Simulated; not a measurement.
Reactions of `[SiH3]B(Cl)[SeH]`.

Computed with an electronic-structure code on PBE0-D4/def2-TZVP structures; ΔE is electronic, products minus reactants. CCSD(T)/CBS is the MP2 limit (def2-TZVPP, def2-QZVPP) plus CCSD(T) − MP2 in def2-TZVPP, frozen cores. This one scheme is used for every species. DFT in def2-TZVPP. Elements past krypton have def2 core potentials. For Ga, Ge, Se, Sn outer-core shells are correlated without core-valence functions, which leaves a few kJ/mol of doubt a bond. Scalar relativity is left out up to krypton. One conformer a species, not always the lowest.

| reaction | ωB97X-V (kJ/mol) | MP2/CBS(def2) (kJ/mol) |
| --- | --- | --- |
| `[SiH3]B(Cl)[SeH]` + `CO[Si](F)(Cl)Cl` → `CO[Si](F)(Cl)[SeH]` + `[SiH3]B(Cl)Cl` | 30 | 35 |
| `[SiH3]B(Cl)[SeH]` + `F[SiH3]` → `F[SiH2][SeH]` + `[SiH3]BCl` | 15 | 24 |
| `[SiH3]B(Cl)[SeH]` + `BOCO` → `OCOB[SeH]` + `[SiH3]BCl` | 22 | 30 |
| `[SiH3]B(Cl)[SeH]` + `[CH3][GeH]([OH])[Cl]` → `[SiH3]B(Cl)Cl` + `[CH3][GeH]([OH])[SeH]` | 11 | 13 |
| `[SiH3]B(Cl)[SeH]` + `B1C[SiH2]1` → `[SeH][SiH]1BC1` + `[SiH3]BCl` | 13 | 15 |
| `[SiH3]B(Cl)[SeH]` + `C[O][Al]([OH])[F]` → `C[O][Al]([F])[O][SiH3]` + `ClB[SeH]` | -118 | -120 |
| `[SiH3]B(Cl)[SeH]` + `C1=NC1` → `[SeH]C1=NC1` + `[SiH3]BCl` | 101 | 111 |
| `[SiH3]B(Cl)[SeH]` + `C=C(F)C[SiH3]` → `FB(Cl)[SeH]` + `C=C([SiH3])C[SiH3]` | -183 | -203 |
| `[SiH3]B(Cl)[SeH]` + `[OH][SnH]([Cl])[Cl]` → `[Cl][SnH]([Cl])[SeH]` + `OB([SiH3])Cl` | -114 | -109 |
| `[SiH3]B(Cl)[SeH]` + `[F][GaH][F]` → `FB([SiH3])[SeH]` + `[F][GaH][Cl]` | -69 | -57 |

Problem. Give the CCSD(T)/CBS values in the same order. (An estimate is asked.)

Solution. The calculation gave: 34, 20, 25, 13, 14, -117, 109, -191, -110, -65 kJ/mol.

Largest T1 diagnostic: 0.015, for `[F][GaH][F]`.

Wall-clock times of runs on species here (4 to 15 atoms): PBE0-D4/def2-TZVPP single point (27 runs), 0.55 to 6 s each on 2 to 4 threads, plus one NVIDIA H100 GPU for 2 of the runs; PBE0-D4/def2-TZVP vibrational analysis (19 runs), 7.5 s to 4.7 min each on 2 to 4 threads. They ran on various AMD EPYC, Arm Neoverse and Intel Xeon processors (where recorded). Some hosts and some GPUs were shared, so the times are rough. The program was a development build.
